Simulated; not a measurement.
Gas-phase electronic energies from the program, PBE0-D4/def2-TZVP geometries. CCSD(T)/CBS adds triple-zeta CCSD(T) − MP2 to the extrapolated MP2 energy (def2 sets, frozen cores). This one scheme is used for every species. Functionals use def2-TZVPP. B3LYP here is the variant with VWN-RPA as its local correlation; programs differ in this. Each species was taken in one conformer, which may not be the lowest.

Reaction (substitution at a C–Si bond): `FC[SiH2]NP` + `NBO` → `NBOCF` + `[SiH3]NP`

`FC[SiH2]NP`:

Cartesian coordinates in Å:
```
F 2.469 0.209 -0.241
C 1.539 -0.623 -0.859
Si 0.104 -1.002 0.312
N -0.771 0.405 0.793
P -1.745 1.285 -0.291
H 1.187 -0.122 -1.769
H 2.051 -1.543 -1.166
H -0.786 -1.944 -0.418
H 0.638 -1.620 1.552
H -0.591 0.786 1.710
H -2.876 1.568 0.525
H -1.217 2.600 -0.148
```

`NBO`:

```xyz
7

N     0.559    0.282    0.865
B    -0.272   -0.248   -0.124
O    -0.216    0.284   -1.387
H     1.198    1.039    0.689
H     0.567   -0.061    1.807
H    -1.017   -1.153    0.141
H    -0.820   -0.144   -1.992
```

`NBOCF`:

Cartesian coordinates in Å:
```
N -0.455 1.093 -1.605
B -0.036 0.080 -0.749
O -0.305 0.206 0.597
C 0.195 -0.711 1.487
F 1.441 -0.317 1.915
H -0.306 1.059 -2.597
H -0.916 1.926 -1.278
H 0.528 -0.892 -1.167
H 0.309 -1.701 1.032
H -0.456 -0.742 2.364
```

`[SiH3]NP`:

Cartesian coordinates in Å:
```
Si -0.837 -0.796 0.210
N 0.562 0.117 0.642
P 1.354 1.278 -0.324
H -1.983 0.105 -0.088
H -1.177 -1.684 1.353
H -0.580 -1.613 -1.006
H 0.988 -0.020 1.543
H 0.237 2.043 -0.770
H 1.435 0.571 -1.559
```

```tsv
level	ΔE (kJ/mol)	difference from CCSD(T)/CBS
PBE-D4	29.9	-1.4
r2SCAN-D4	27.7	-3.6
PBE0-D4	29.0	-2.3
B3LYP-D4	27.4	-3.9
ωB97X-V	25.1	-6.2
ωB97M-V	29.1	-2.2
B2PLYP	25.9	-5.4
PBE	28.2	-3.1
r2SCAN	27.1	-4.2
PBE0	27.4	-3.9
B3LYP	24.8	-6.5
HF/def2-TZVPP	14.1	-17.2
MP2/def2-TZVPP	29.5	-1.8
SCS-MP2/def2-TZVPP	25.7	-5.6
CCSD/def2-TZVPP	25.4	-5.9
CCSD(T)/def2-TZVPP	25.7	-5.6
HF/def2-QZVPP	14.2	-17.1
MP2/def2-QZVPP	32.7	1.4
SCS-MP2/def2-QZVPP	29.1	-2.2
HF/CBS(def2)	14.2	-17.1
MP2/CBS(def2)	35.0	3.7
CCSD/CBS(def2)	31.0	-0.3
CCSD(T)/CBS	31.3	0
```

Largest T1 diagnostic among the species: 0.012.

In def2-TZVPP, CCSD(T) changes the Hartree–Fock value by +11.7 kJ/mol (the triples alone add +0.3 kJ/mol) and MP2 changes it by +15.4 kJ/mol.

CCSD(T)/CBS has its own doubt, a few kJ/mol and more with outer-core shells, so smaller differences from it don't rank the levels.

Wall-clock times of runs on species here (7 to 12 atoms): PBE-D4/def2-TZVPP single point (4 runs), 1.5 to 2.8 s each; B3LYP-D4/def2-TZVPP single point (4 runs), 2.4 to 4.8 s each; wB97X-V/def2-TZVPP single point (4 runs), 3.9 to 9 s each; B97M-V/def2-TZVPP single point (3 runs), 3.8 to 12 s each; MP2/def2-QZVPP single point (3 runs), 13 to 24 s each; PBE0-D4/def2-TZVP vibrational analysis (3 runs), 62 s to 2.3 min each. They ran on 2 to 4 threads of Arm Neoverse V1 or Arm Neoverse V2 (where recorded). Some hosts were shared, so the times are rough. The program was a development build.
